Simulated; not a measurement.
Minus the highest occupied eigenvalue as an estimate of the ionisation energy, Xe to Xe19+. The LB94 potential has the -1/r tail that LDA and GGA lack but no energy functional. Method: scalar-relativistic Kohn-Sham, LB94 model potential, spin-polarised, spherical densities, finite nucleus; open shells are filled with parallel spins first (spin-orbit coupling, left out, can overturn this in heavy ions); Fermi nuclear charge, rms radius 4.7859 fm; computed with a radial shooting solver on a logarithmic mesh with Libxc functionals.

| species | configuration | HOMO | -e(HOMO) (eV) | <r> (bohr) | IE, NIST (eV) | kind |
|---|---|---|---|---|---|---|
| Xe | [Xe] | 5p | 12.889 | 2.28 | 12.130 | exp. |
| Xe+ | [Kr] 4d10 5s2 5p5 | 5p down | 22.141 | 2.16 | 20.975 | semi-emp. |
| Xe2+ | [Kr] 4d10 5s2 5p4 | 5p down | 32.328 | 2.05 | 31.05 | semi-emp. |
| Xe3+ | [Kr] 4d10 5s2 5p3 | 5p up | 43.652 | 2.00 | 42.2 | exp. |
| Xe4+ | [Kr] 4d10 5s2 5p2 | 5p up | 55.077 | 1.92 | 54.1 | semi-emp. |
| Xe5+ | [Kr] 4d10 5s2 5p1 | 5p up | 67.171 | 1.85 | 66.70 | exp. |
| Xe6+ | [Kr] 4d10 5s2 | 5s | 95.947 | 1.61 | 91.6 | semi-emp. |
| Xe7+ | [Kr] 4d10 5s1 | 5s up | 110.62 | 1.57 | 105.98 | exp. |
| Xe8+ | [Kr] 4d10 | 4d | 179.93 | 0.856 | 179.8 | exp. |
| Xe9+ | [Kr] 4d9 | 4d down | 204.70 | 0.838 | 202 | theory |
| Xe10+ | [Kr] 4d8 | 4d down | 230.28 | 0.822 | 229.0 | semi-emp. |
| Xe11+ | [Kr] 4d7 | 4d down | 256.65 | 0.806 | 255 | theory |
| Xe12+ | [Kr] 4d6 | 4d down | 283.81 | 0.791 | 281 | theory |
| Xe13+ | [Kr] 4d5 | 4d up | 315.27 | 0.779 | 314 | theory |
| Xe14+ | [Kr] 4d4 | 4d up | 343.94 | 0.766 | 343 | theory |
| Xe15+ | [Kr] 4d3 | 4d up | 373.31 | 0.753 | 374 | theory |
| Xe16+ | [Kr] 4d2 | 4d up | 403.38 | 0.741 | 404 | theory |
| Xe17+ | [Kr] 4d1 | 4d up | 434.15 | 0.729 | 434 | theory |
| Xe18+ | [Kr] | 4p | 555.97 | 0.688 | 549 | theory |
| Xe19+ | [Ar] 3d10 4s2 4p5 | 4p down | 589.12 | 0.680 | 582 | theory |

Reference values: NIST Atomic Spectra Database (exp. = measured, semi-emp. = semi-empirical, theory = theoretical value adopted there). Open shells are spherical and high-spin; term and fine-structure splittings are not resolved. Spin-orbit splitting is averaged out at the scalar-relativistic level.

Cost: 20 timed runs behind this took 0.18 to 3.9 s of wall time each (median 0.19 s), on one thread (processor not recorded).
